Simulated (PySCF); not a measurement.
## Yb(CO3) at several levels of theory

Computed with PySCF 2.14.0 (density fitting, no spin-orbit coupling) at the geometry relaxed with PBE0:

```xyz
5
Yb(CO3) (singlet in the valence; each metal's 4f electrons, 14 of them, lie in its core potential, out of spins and levels)
Yb    0.0000    0.0000   -0.4058
O     1.1155    0.0000    1.4331
O    -1.1155    0.0000    1.4331
C     0.0000    0.0000    2.1927
O     0.0000    0.0000    3.3979
```

```json
{"level": "PBE0", "basis": "Yb lcecp-0-SVP with ECP60, O def2-SVP, C def2-SVP", "state": "singlet", "HOMO (eV)": "–", "gap (eV)": "–", "charge on Yb1 (e)": "0.97", "population of f-type functions on Yb1 (polarisation alone where 4f lies in the core)": "0.02", "dipole about the centre of mass (D)": "13.57", "largest force component (eV/Å)": "0.00"}
{"level": "wB97X", "basis": "the same", "state": "singlet", "HOMO (eV)": "–", "gap (eV)": "–", "charge on Yb1 (e)": "1.02", "population of f-type functions on Yb1 (polarisation alone where 4f lies in the core)": "0.02", "dipole about the centre of mass (D)": "14.29", "largest force component (eV/Å)": "0.17"}
{"level": "PBE0", "basis": "Yb lcecp-0-TZVP with ECP60, O def2-TZVP, C def2-TZVP", "state": "singlet", "HOMO (eV)": "–", "gap (eV)": "–", "charge on Yb1 (e)": "1.20", "population of f-type functions on Yb1 (polarisation alone where 4f lies in the core)": "0.03", "dipole about the centre of mass (D)": "14.11", "largest force component (eV/Å)": "0.75"}
```

In the lcecp rows the 4f levels are missing from HOMO and gap, and the state counts the valence alone.

Charges are Mulliken's, which hang on the basis. The relaxation used the grid (50, 194), these runs (75, 302) or, all-electron (x2c bases, spin-free X2C Hamiltonian), (99, 590).

Q: What does TPSSh with Yb lcecp-0-SVP with ECP60, O def2-SVP, C def2-SVP give here?

A: state singlet, charge on Yb1 (e) 0.94, population of f-type functions on Yb1 (polarisation alone where 4f lies in the core) 0.02, dipole about the centre of mass (D) 13.18, largest force component (eV/Å) 0.65. Time: 4.9 s on 2 threads of Arm Neoverse V2 (shared host), from an already converged density.

An lcecp potential fixes the number of 4f electrons, so in runs with it no electron can move into or out of that shell.

Small gap, closed shell not tested for a spin-broken solution: TPSSh.
